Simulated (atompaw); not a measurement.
Se (Z = 34): PAW (atompaw) pseudisation with PBE, scalar-relativistic reference atom.

```
Element                 : Se
Generator               : atompaw 4.2.0.5
Type                    : PAW
Functional              : PBE
Relativity              : scalar-relativistic
Frozen core             : [Ar] 3d10
Valence charge          : 6
Reference configuration : 4s2 4p2.5 (charge +1.5)
Partial waves           : 4s (bound): rc 1.80 bohr; 4s channel at -0.9 Ry: rc 1.65 bohr; 4p (bound): rc 1.80 bohr; 4p channel at -0.95 Ry: rc 1.80 bohr
Local potential         : troulliermartins scheme with l = 2 at 1 Ry, radius 1.50 bohr
Core correction         : smooth core density matched at 1.60 bohr
Augmentation charge     : sinc compensation charge, radius 1.70 bohr; PAW radius 1.80 bohr; waves and projectors: custom polynom vanderbiltortho
```

All-electron outer shells of the reference configuration (PBE, scalar-relativistic, ld1.x):

```tsv
shell	level (eV)	outermost node (bohr)	outermost maximum (bohr)
4s	-32.12	0.70	1.49
4p	-20.31	0.74	1.73
```

Problem. Is a potential produced?

Solution. No. atompaw 4.2.0.5 stopped with "atompaw: The overlap operator has at least one negative eigenvalue!": the overlap operator built from these waves and projectors is not positive definite.

The atompaw run behind this lasted 5.9 s of wall time on one thread (processor not recorded).
